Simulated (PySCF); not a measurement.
Al2(mu-H)2(Cl)4 (Al2Cl4H2), SMILES [Cl][AlH][Cl].[AlH]([Cl])[Cl] (of the two monomers; the molecule is their bridged dimer), neutral, multiplicity 1. Atoms are numbered in the order given.

```xyz
8

Al     0.0000     0.0000     1.2779
Al     0.0000     0.0000    -1.2779
H     -1.1682     0.0000     0.0000
Cl     0.0000     1.8456     2.2457
Cl     0.0000    -1.8456     2.2457
H      1.1682     0.0000     0.0000
Cl     0.0000     1.8456    -2.2457
Cl     0.0000    -1.8456    -2.2457
```
Charge 0, spin multiplicity 1.

Geometry optimised at PBE0-D3(BJ)/def2-SVP. The isomer is the one that the SMILES or the coordinates give; other isomers of the formula were not compared.

All values below come from ωB97X/def2-TZVP run with PySCF.

Gas-phase values at a fixed geometry.

### Question
Estimate the frontier levels, gap, dipole moment and polarisability. (The exact figures need the calculation; the answer reports its results.)

### Answer

The highest occupied level comes out as -11.90 eV. The lowest empty level is 0.40 eV and the orbital gap is 12.29 eV. The dipole moment is 0.00 D and the quadrupole, principal values (traceless, Buckingham form, about the centre of nuclear charge) is -5.62, -5.08, 10.70 D·Å. The mean static polarisability is 92.2 bohr³ (13.66 Å³) and the polarisability, principal values comes out as 69.0, 103.0, 104.5 bohr³.
